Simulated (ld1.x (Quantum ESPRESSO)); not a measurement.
**PBE TM dataset for Ru (Z = 44), non-relativistic all-electron reference.**

ld1.x (Quantum ESPRESSO) 7.5 was run on this input:

```
&input
   title='Ru', zed=44., rel=0, dft='PBE', iswitch=3,
   config='[Kr] 4d7 4f-2 5s1 5p0',
   nld=4, rlderiv=1.85, eminld=-7.0, emaxld=5.0, deld=0.02
 /
 &inputp
   pseudotype=2, tm=.true., lloc=3,
   nlcc=.false.,
   file_pseudopw='Ru.UPF', file_wfcaegen='ae.wfc', file_wfcncgen='nc.wfc', file_beta='beta', file_chi='chi'
 /
4
4S  1  0   2.00   0.00  1.20  1.20  0.0
4P  2  1   6.00   0.00  1.70  1.70  0.0
4D  3  2   7.00   0.00  1.35  1.35  0.0
4F  4  3  -2.00   0.15  1.60  1.60  0.0
 &test
   configts(1)='4s2 4p6 4d7 5s1 5p0'
 /
```

Command:

```bash
ld1.x < Ru.in > Ru.out
```

Output (shortened: banner, matrices, multipoles, cross overlaps and the repeated all-electron block are left out):

```
[... start of the log left out ...]
     Message from routine run_pseudo:
     Warning: convergence not achieved
     Computing logarithmic derivative in   1.83966
     Computing the partial wave expansion
     R is outside the sphere for l=    0 j= 0.00
     R is outside the sphere for l=    1 j= 0.00
     R is outside the sphere for l=    2 j= 0.00
       no projector for channel:   3

     ---------------------- Testing the pseudopotential ----------------------

     Ru

     atomic number is 44.00   valence charge is 16.00
     dft =PBE   lsd =0 sic =0 latt =0  beta=0.20 tr2=1.0E-14
     mesh =1233 r(mesh) = 101.06970 xmin = -7.00 dx = 0.01250

     n l     nl             e AE (Ry)        e PS (Ry)    De AE-PS (Ry)
     1 0     4S   1( 2.00)       -5.25484       -4.40547       -0.84937  !
     2 1     4P   1( 6.00)       -3.32715       -2.48598       -0.84117  !
     3 2     4D   1( 7.00)       -0.40607       -0.00000       -0.40607  !
     2 0     5S   1( 1.00)       -0.28646       -0.00000       -0.28646  !
     3 1     5P   1( 0.00)       -0.06730       -0.02019       -0.04711  !

     eps = 1.1E-04  iter =201

     Etot =   -8886.340593 Ry,   -4443.170297 Ha, -120904.823101 eV
     Etotps =  -180.752012 Ry,     -90.376006 Ha,   -2459.256406 eV

     Ekin =      63.481530 Ry,      31.740765 Ha,     863.710211 eV
     Encl =    -428.452524 Ry,    -214.226262 Ha,   -5829.393560 eV
     Ehrt =     163.020822 Ry,      81.510411 Ha,    2218.011276 eV
     Ecxc =     -19.826480 Ry,      -9.913240 Ha,    -269.752999 eV
     Epseu=      41.024640 Ry,      20.512320 Ha,     558.168665 eV

     ---------------------- End of pseudopotential test ----------------------
```

The run took about 2.5 s on one core of a shared server CPU.
